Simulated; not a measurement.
I3.5+, configuration [Kr] 4d10 5s2 5p(up 1, down 0.5) (fractional occupations, a model configuration).

Calculated with a radial shooting solver on a logarithmic mesh with Libxc functionals: scalar-relativistic Kohn-Sham, PBEsol, spin-polarised, spherical densities, finite nucleus; Fermi nuclear charge, rms radius 4.75 fm.

Energy parts (eV):
part                       energy
total                 -193481.043
kinetic                203065.617
electron-nucleus      -466329.485
Hartree                 74594.520
exchange-correlation    -4811.694

Orbitals (lengths in bohr, moments of r in powers of bohr; <r^-3> diverges for s and p1/2):
orbital  occ.  eigenvalue (eV)   <1/r>  <r^-3>
1s up       1        -33005.55   56.81       -
1s down     1        -33005.53   56.81       -
2s up       1        -5132.901   13.02       -
2s down     1        -5132.890   13.02       -
2p up       3        -4612.010   12.45    5769
2p down     3        -4611.991   12.45    5769
3s up       1        -1066.840   4.665       -
3s down     1        -1066.819   4.665       -
3p up       3        -898.0207   4.436    1102
3p down     3        -897.9978   4.436    1102
3d up       5        -644.9346   4.199   152.0
3d down     5        -644.9130   4.199   152.0
4s up       1        -218.9627   1.889       -
4s down     1        -218.9165   1.889       -
4p up       3        -165.9738   1.730   216.3
4p down     3        -165.9234   1.730   216.3
4d up       5         -88.6074   1.449   22.58
4d down     5         -88.5214   1.450   22.62
5s up       1         -52.2693  0.7238       -
5s down     1         -51.7479  0.7257       -
5p up       1         -39.7526  0.6257   30.49
5p down   0.5         -39.1940  0.6260   30.59

The highest occupied level is 5p down at -39.194 eV. The electron density at the nucleus is 2.567e+05 e/bohr^3 (large components only).

The run behind this took 0.29 s on one thread (processor not recorded).
